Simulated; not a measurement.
Task: These are the eigenvalues of the occupied orbitals of an atom or ion with whole-number occupations (hartree). Method: scalar-relativistic Kohn-Sham, BLYP, spin-polarised, spherical densities, finite nucleus; Fermi nuclear charge, rms radius of each element as measured or else 0.836 A^(1/3) + 0.57 fm; computed with a radial shooting solver on a logarithmic mesh with Libxc functionals.

orbital  eigenvalue
1s        -4920.508
2s        -1169.002
2p        -1014.740
3s        -477.0714

Which element is it, and in what charge state? The configuration may be excited. Open shells, if any, are filled with parallel spins first.

Result: Z = 95, americium, charge +83: Am83+ in [Ne] 3s2. The list shows which subshells hold electrons but not how many an open one holds; the 1s level, -4920.5 hartree, gives Z - s = 99.2 by -(Z - s)^2/2, which with screening and relativity narrows Z to a few neighbours, and the depths of the outer levels then fix element, charge and occupations together.

Time and hardware: the calculation behind this took 0.13 s of wall time on one thread (processor not recorded).
